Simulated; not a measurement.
Values are calculated unless marked as measured or tabulated.
Ionisation ladder of tungsten, from W II to W X. Each ion is in the ground configuration listed by NIST, and IE = E(next ion) - E(this ion). Level of theory: scalar-relativistic Kohn-Sham, SCAN, spin-polarised, spherical densities, finite nucleus; open shells are filled with parallel spins first (spin-orbit coupling, left out, can overturn this in heavy ions); meta-GGA in the generalised Kohn-Sham scheme; Fermi nuclear charge, rms radius 5.3658 fm (a radial shooting solver on a logarithmic mesh with Libxc functionals).

species           configuration  E (hartree)  IE, Delta-SCF (eV)  -e(HOMO) (eV)     HOMO  <r> HOMO (bohr)  IE, NIST (eV)       kind  error (eV)
W II          [Xe] 4f14 5d4 6s1  -16142.2420              16.935         12.859    5d up             1.96           16.4  semi-emp.      +0.565
W III             [Xe] 4f14 5d4  -16141.6196              26.548         21.095    5d up             1.86           26.0  semi-emp.      +0.548
W IV              [Xe] 4f14 5d3  -16140.6440              38.161         32.195    5d up             1.74           38.2  semi-emp.      -0.039
W V               [Xe] 4f14 5d2  -16139.2416              50.668         44.294    5d up             1.65           51.6  semi-emp.      -0.932
W VI              [Xe] 4f14 5d1  -16137.3796              63.820         57.182    5d up             1.58          64.77  semi-emp.      -0.950
W VII                 [Xe] 4f14  -16135.0342              123.36         109.64       4f            0.599          122.0  semi-emp.        +1.4
W VIII                [Xe] 4f13  -16130.5008              145.59         137.30  4f down            0.582            141  semi-emp.        +4.4
W IX     [Kr] 4d10 4f14 5s2 5p4  -16125.1504              161.27         151.00  4f down            0.588            160  semi-emp.        +1.1
W X      [Kr] 4d10 4f14 5s2 5p3  -16119.2237              184.35         172.54  4f down            0.581            179  semi-emp.        +5.4

Reference values: NIST Atomic Spectra Database (exp. = measured, semi-emp. = semi-empirical, theory = theoretical value adopted there). Errors are taken from the NIST values before rounding. The ionisation energy per charge of the ion left behind rises most, in proportion, at W VII ([Xe] 4f14), from 10.637 to 17.623 eV. Against the entries that are not theoretical the mean signed error is +1.1 % and the largest +3.5 %. Open shells are spherical and high-spin; term and fine-structure splittings are not resolved. Spin-orbit splitting is averaged out at the scalar-relativistic level.

Timing: 10 timed runs behind this took 0.27 to 0.31 s of wall time each (median 0.29 s), on one thread (processor not recorded).
